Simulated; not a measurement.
The gradient vanishes at this geometry of [NbH4]+ (point group C2v).

```xyz
5

Nb    -0.3187    -0.3187     0.0000
H      1.3208     0.0647     0.0000
H      0.0648     1.3208     0.0000
H     -1.7885     0.7217     0.0000
H      0.7217    -1.7885     0.0000
```
Charge +1, spin multiplicity 1.

### Question
Is this stationary point a minimum or a saddle point for Hartree-Fock/def2-TZVP with def2 ECPs, restricted? Give the evidence from the Hessian.

### Answer
Saddle of order 3, 1335i, 992i, 124i cm⁻¹. Harmonic wavenumbers (cm⁻¹): 1335i, 992i, 124i, 812, 915, 1675, 1926, 2024, 2077. The lowest imaginary mode moves mainly H4, H5. Stepping along it and relaxing lowers the energy by 48.7 kcal/mol: the bonds are kept, in a shape that is four-coordinate with largest angles of 109° and 109° (that point against this one: H–Nb 1.69 against 1.68/1.80 Å; sorted bond angles differing by up to 61°), and the point group is then C4v (minimum). Another start of this set ends 11.5 kcal/mol lower than the final point (tetrahedral; that end against this one: sorted bond angles differing by up to 39°; Td).
